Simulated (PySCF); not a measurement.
A ladder of Hamiltonians for Ds¹⁰⁸⁺ (darmstadtium, charge +108)

Occupied: 1s1/2. Hartree-Fock calculated with PySCF 2.14 in an even-tempered Gaussian basis (15 s from 44 bohr⁻², ratio 2.7; 14 p from 52 bohr⁻², ratio 2.7), Gaussian nucleus throughout. NR is non-relativistic, sf-X2C the spin-free one-electron X2C Hamiltonian, X2C adds the bare one-electron spin-orbit term, X2C-SNSO screens it by Boettger's factors, DC is four-component Dirac-Coulomb, and the Gaunt and Breit terms are added at first order (total energies over the DC spinors, levels after relaxing the spinors in that mean field). QED terms are absent. Levels marked empty are virtual spinors of this ion.

```tsv
Hamiltonian	E (hartree)
NR	-12028.8001
sf-X2C	-14948.4153
X2C	-14948.4153
X2C-SNSO	-14948.4153
DC	-14962.9938
DC+Gaunt	-14940.0616
DC+Breit	-14940.0616
```

```
   level (eV)         NR     sf-X2C        X2C   X2C-SNSO         DC   DC+Gaunt   DC+Breit
        1s1/2  -162728.0  -201870.6  -201870.6  -201870.6  -202264.6  -201644.1  -201644.1
2s1/2 (empty)   -39965.7   -52342.3   -52342.3   -52342.3   -52404.1   -52325.0   -52335.2
2p1/2 (empty)   -39762.3   -43772.4   -52207.9   -52086.7   -52097.4   -51936.0   -51952.8
2p3/2 (empty)   -39762.3   -43772.4   -41375.4   -41394.4   -41416.2   -41357.1   -41374.2
3s1/2 (empty)   -17659.8   -21887.3   -21887.3   -21887.3   -21904.8   -21883.6   -21886.5
```

Problem. How large are the two-electron picture-change error of X2C and the Breit correction in the total energy?

Solution. X2C-1e lies 14.5785 hartree above Dirac-Coulomb; Gaunt adds 22.9322 and the full Breit term 22.9322 hartree.

```csv
interval (eV),X2C,X2C-SNSO,DC,DC+Gaunt,DC+Breit
2p3/2 − 2p1/2,10830,10690,10680,10580,10580
```

Weight of the small component: 1s1/2 0.198, 2s1/2 0.0511, 2p1/2 0.0514, 2p3/2 0.0407, 3s1/2 0.0215.

Koopmans' value for the highest occupied level at DC+Breit: 201644.1 eV, against an ionisation energy of 201112 ± 15 eV (theoretical estimate listed by NIST; NIST Atomic Spectra Database, ionization energies); the former lacks relaxation, correlation, QED and recoil.

The whole ladder took 37 s of wall time on 1 thread of Neoverse-V2 (shared host), launched as `OMP_NUM_THREADS=1 python relrun3.py TASK.json OUT` (a driver that calls PySCF for each Hamiltonian).
